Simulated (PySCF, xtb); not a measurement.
CH7ClOSi3, SMILES O[C@H]1[SiH2][Si@@H](Cl)[SiH2]1.

GFN2-xTB (xtb) at its own geometry gives an orbital gap of 3.41 eV and a dipole moment of 1.89 D.

Geometry: PBE-D3(BJ)/def2-SVP. The structure was generated by enumeration; whether it is a known compound was not checked. The values are those of a single conformer.

What does ωB97X/def2-TZVP in PySCF give? (An estimate is asked for; the answer gives what the named calculation found.)

gap 10.30 eV (levels -9.42 and 0.88 eV), dipole 2.29 D.
